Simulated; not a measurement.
Reactions of C2H7B2F, SMILES `CBB(C)F`.

Calculated with an electronic-structure code (gas phase, PBE0-D4/def2-TZVP geometries, no zero-point term in ΔE). CBS: MP2 limit from def2 TZ/QZ plus the TZ coupled-cluster correction, frozen cores. This one scheme is used for every species. def2 core potentials past Kr. For Ge, I, In, Mg, Sb outer-core shells are correlated without core-valence functions, which leaves a few kJ/mol of doubt a bond. Scalar relativity is left out up to krypton. Each species was taken in one conformer, which may not be the lowest.

| reaction | CCSD/CBS(def2) (kcal/mol) | CCSD(T)/CBS(def2) (kcal/mol) |
| --- | --- | --- |
| `CBB(C)F` + `NBN` → `CBNBN` + `CBF` | -36.9 | -37.3 |
| `CBB(C)F` + HCl → `CB(F)BCl` + CH₄ | -22.9 | -23.4 |
| `CBB(C)F` + `C#C[SiH2]F` → `C#C[SiH2]B(C)F` + `CBF` | -4.2 | -5.0 |
| `CBB(C)F` + `B[Si](O)(O)F` → `BB(C)F` + `B[Si](O)(F)OC` | 24.6 | 24.9 |
| `CBB(C)F` + `N=C([SiH3])CCl` → `CB(F)BCl` + `CCC(=N)[SiH3]` | -26.6 | -26.6 |
| `CBB(C)F` + `C[CH2][MgH]` → `CBBF` + `C[CH](C)[MgH]` | 15.9 | 15.7 |
| `CBB(C)F` + `CCS` → `CBSCC` + `CBF` | -30.4 | -31.4 |
| `CBB(C)F` + `O[CH2][GeH3]` → `CBCO` + `C[B](F)[GeH3]` | -10.5 | -10.8 |
| `CBB(C)F` + `[CH3][In]([OH])[F]` → `C[O][In]([CH3])[F]` + `CBBF` | 26.1 | 26.3 |
| `CBB(C)F` + `[SbH2][I]` → `C[BH][SbH2]` + `CB(F)I` | -3.4 | -4.6 |

Largest T1 diagnostic: 0.016, for `[CH3][In]([OH])[F]`.

Wall times of runs on species here (2 to 14 atoms): PBE0-D4/def2-TZVP relaxation (27 runs), 0.65 s to 5.4 min each; PBE0-D4/def2-TZVP vibrational analysis (22 runs), 1.5 s to 5.2 min each. They ran on 2 to 4 threads of various AMD EPYC, Arm Neoverse and Intel Xeon processors (where recorded). Some hosts were shared, so the times are rough. The program was a development build.
